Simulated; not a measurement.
Ionisation ladder of polonium, from Po to Po21+. Each ion is in the ground configuration listed by NIST, and IE = E(next ion) - E(this ion). Calculated with a radial shooting solver on a logarithmic mesh with Libxc functionals: scalar-relativistic Kohn-Sham, BLYP, spin-polarised, spherical densities, finite nucleus; open shells are filled with parallel spins first (spin-orbit coupling, left out, can overturn this in heavy ions); Fermi nuclear charge, rms radius 5.5628 fm.

Po: configuration [Hg] 6p4; IE, Delta-SCF (eV) 8.323; <r> HOMO (bohr) 2.88; IE, NIST (eV) 8.418; kind exp.; error (eV) -0.095
Po+: configuration [Hg] 6p3; IE, Delta-SCF (eV) 17.489; <r> HOMO (bohr) 2.61; IE, NIST (eV) 19; kind semi-emp.; error (eV) -1.811
Po2+: configuration [Hg] 6p2; IE, Delta-SCF (eV) 25.957; <r> HOMO (bohr) 2.47; IE, NIST (eV) 27; kind semi-emp.; error (eV) -1.343
Po3+: configuration [Hg] 6p1; IE, Delta-SCF (eV) 34.890; <r> HOMO (bohr) 2.37; IE, NIST (eV) 36; kind theory; error (eV) -1.110
Po4+: configuration [Hg]; IE, Delta-SCF (eV) 59.471; <r> HOMO (bohr) 1.89; IE, NIST (eV) 57; kind theory; error (eV) +2.471
Po5+: configuration [Xe] 4f14 5d10 6s1; IE, Delta-SCF (eV) 72.021; <r> HOMO (bohr) 1.84; IE, NIST (eV) 69; kind theory; error (eV) +2.921
Po6+: configuration [Xe] 4f14 5d10; IE, Delta-SCF (eV) 110.00; <r> HOMO (bohr) 1.14; IE, NIST (eV) 108; kind theory; error (eV) +2.0
Po7+: configuration [Xe] 4f14 5d9; IE, Delta-SCF (eV) 128.52; <r> HOMO (bohr) 1.11; IE, NIST (eV) 125; kind theory; error (eV) +3.5
Po8+: configuration [Xe] 4f14 5d8; IE, Delta-SCF (eV) 147.59; <r> HOMO (bohr) 1.09; IE, NIST (eV) 146; kind theory; error (eV) +1.5
Po9+: configuration [Xe] 4f14 5d7; IE, Delta-SCF (eV) 167.19; <r> HOMO (bohr) 1.07; IE, NIST (eV) 166; kind theory; error (eV) +1.2
Po10+: configuration [Xe] 4f14 5d6; IE, Delta-SCF (eV) 187.27; <r> HOMO (bohr) 1.05; IE, NIST (eV) 186; kind theory; error (eV) +1.3
Po11+: configuration [Xe] 4f14 5d5; IE, Delta-SCF (eV) 213.46; <r> HOMO (bohr) 1.03; IE, NIST (eV) 209; kind theory; error (eV) +4.5
Po12+: configuration [Xe] 4f14 5d4; IE, Delta-SCF (eV) 235.05; <r> HOMO (bohr) 1.01; IE, NIST (eV) 235; kind theory; error (eV) +0.1
Po13+: configuration [Xe] 4f14 5d3; IE, Delta-SCF (eV) 257.05; <r> HOMO (bohr) 0.997; IE, NIST (eV) 257; kind theory; error (eV) 0.0
Po14+: configuration [Xe] 4f14 5d2; IE, Delta-SCF (eV) 279.40; <r> HOMO (bohr) 0.982; IE, NIST (eV) 281; kind theory; error (eV) -1.6
Po15+: configuration [Xe] 4f14 5d1; IE, Delta-SCF (eV) 302.05; <r> HOMO (bohr) 0.968; IE, NIST (eV) 304; kind theory; error (eV) -1.9
Po16+: configuration [Xe] 4f14; IE, Delta-SCF (eV) 413.12; <r> HOMO (bohr) 0.845; IE, NIST (eV) 416; kind theory; error (eV) -2.9
Po17+: configuration [Kr] 4d10 4f14 5s2 5p5; IE, Delta-SCF (eV) 438.98; <r> HOMO (bohr) 0.837; IE, NIST (eV) 444; kind theory; error (eV) -5.0
Po18+: configuration [Kr] 4d10 4f14 5s2 5p4; IE, Delta-SCF (eV) 464.99; <r> HOMO (bohr) 0.829; IE, NIST (eV) 473; kind theory; error (eV) -8.0
Po19+: configuration [Kr] 4d10 4f14 5s2 5p3; IE, Delta-SCF (eV) 497.33; <r> HOMO (bohr) 0.821; IE, NIST (eV) 502; kind theory; error (eV) -4.7
Po20+: configuration [Kr] 4d10 4f14 5s2 5p2; IE, Delta-SCF (eV) 524.42; <r> HOMO (bohr) 0.813; IE, NIST (eV) 560; kind theory; error (eV) -35.6
Po21+: configuration [Kr] 4d10 4f14 5s2 5p1; IE, Delta-SCF (eV) 551.51; <r> HOMO (bohr) 0.806; IE, NIST (eV) 590; kind theory; error (eV) -38.5

Reference values: NIST Atomic Spectra Database (exp. = measured, semi-emp. = semi-empirical, theory = theoretical value adopted there). Errors are taken from the NIST values before rounding. The ionisation energy per charge of the ion left behind rises most, in proportion, at Po4+ ([Hg]), from 8.723 to 11.894 eV. Against the entries that are not theoretical the mean signed error is -5.1 % and the largest -9.4 %. Open shells are spherical and high-spin; term and fine-structure splittings are not resolved. Spin-orbit splitting is averaged out at the scalar-relativistic level.

Time and hardware: 23 timed runs behind this needed 0.25 to 3.8 s of wall time each (median 0.29 s), on one thread (processor not recorded).
